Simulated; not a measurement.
The numbers below are computed, except where a source is named.
Numerical settings for the americium ion Am+, [Rn] 5f7 7s1. Level of theory: scalar-relativistic Kohn-Sham, PBE, spin-polarised, spherical densities, point nucleus; open shells are filled with parallel spins first (spin-orbit coupling, left out, can overturn this in heavy ions) (a radial shooting solver on a logarithmic mesh with Libxc functionals). The defaults (mesh step 0.008 in ln r, mesh end at 40 bohr or more with all orbitals vanishing there, Anderson mixing 0.5 over 9 steps, residual threshold near 1e-9 with the energy settled to 1e-9 hartree or 1e-11 of itself, here a cap of 58 iterations) give E = -30390.446 hartree and 7s at -9.478 eV in 15 iterations. Times are rough (one thread of a shared host). Changes against that run (0 stands for a change within the tolerance of the run):

setting,iterations,converged,E (mhartree),e(7s) (meV),CPU (s)
mesh step in ln r 0.003,15,yes,0,0,1.1
mesh step in ln r 0.012,15,yes,0,0,0.3
mesh step in ln r 0.2,4,no,diverged,-,0.02
residual threshold 1e-13,25,yes,0,0,0.56
residual threshold 0.001,11,yes,0,+0.0909,0.36
mixing 1.5,15,yes,0,0,0.45
"linear mixing, mixing 0.2",58,no,-0.00256,-0.00675,1.4
"linear mixing, mixing 0.5",30,yes,0,0,0.7
mixing history 3,18,yes,0,0,0.43
iteration cap 2,2,no,-166,-4.98e+03,0.1

No run marked as converged misses the energy by more than 1 mhartree. A mesh that ends early acts as a hard wall.

Hardware for the timed runs behind this: one thread of Intel Xeon Platinum 8488C. The machines were shared with other jobs.
